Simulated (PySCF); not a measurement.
## Frontier orbitals and the lowest excitations

CH6AsFGe.
Cartesian coordinates in Å at the PBE0-D3(BJ)/def2-SVP level; atoms count from 1:
```xyz
10
CH6AsFGe angstrom
F     -1.002   -1.676    1.078
C     -1.270   -0.835    0.021
Ge    -0.242    0.838    0.247
As     2.121    0.354    0.457
H     -2.354   -0.629   -0.012
H     -0.986   -1.333   -0.921
H     -0.718    1.547    1.529
H     -0.491    1.758   -0.967
H      1.797   -0.927    1.219
H      2.130   -0.383   -0.881
```

Level of theory: TDDFT CAM-B3LYP/def2-SVPD, vertical, gas phase, core orbitals frozen in the response in PySCF 2.14.0, density-fitted response routines. The CAM-B3LYP/def2-SVPD calculation is non-relativistic and has no spin–orbit coupling, an omission that weighs most on arsenic and germanium.

Kohn–Sham orbitals with the atoms that hold most of them (Löwdin shares over 4%, at most four atoms; ? is withheld):

```tsv
orbital	ε (eV)	atoms
LUMO+2	1.19	As4 34%, Ge3 22%, H9 10%, C2 9%
LUMO+1	0.92	As4 38%, Ge3 23%, H10 12%, H9 8%
LUMO	0.65	Ge3 32%, As4 30%, H8 9%, H7 8%
HOMO	-8.67	?
HOMO-1	-9.98	?
HOMO-2	-10.33	As4 30%, F1 18%, Ge3 17%, C2 15%
HOMO-3	-10.90	Ge3 32%, H8 19%, H7 17%, As4 13%
```

Problem. Which atoms hold the HOMO-1, and with what shares?

Solution. Ge3 (bonded to As, C and 2 H) 27%; As4 (bonded to Ge and 2 H) 22%; C2 (bonded to F, Ge and 2 H) 11%; H7 (bonded to Ge) 10%.

Problem. Give the leading atoms of the HOMO.

Solution. As4 (bonded to Ge and 2 H) 57%; Ge3 (bonded to As, C and 2 H) 16%; C2 (bonded to F, Ge and 2 H) 10%; H10 (bonded to As) 6%.

Problem. How does S1 compare with the orbital gap of 9.32 eV?

Solution. S1 is at 6.42 eV (f = 0.024), 2.90 eV below the gap, made of HOMO→LUMO+2 (44%), HOMO→LUMO (21%), HOMO→LUMO+3 (19%). Its leading pair isn't HOMO and LUMO; the energies of that pair differ by 9.86 eV. 

Problem. Give energy, strength and leading configuration of S2 and S6, and follow the Löwdin shares of the leading atoms from the occupied to the empty orbital.

Solution. 
- S2 (6.50 eV, f 0.120), HOMO→LUMO+1 (85%): As4 57% → 38%, Ge3 16% → 23%
- S6 (7.69 eV, f 0.277), HOMO-1→LUMO (70%): Ge3 27% → 32%, As4 22% → 30%

Löwdin shares depend on the basis, the more so with diffuse functions.

Cost: about 40 s of CPU time on one thread; the machine was shared, so the figure is rough.

One conformer stands for the species.

Without π bonds the low states may be Rydberg-like; a valence basis with one diffuse set may place them up to an eV too high.
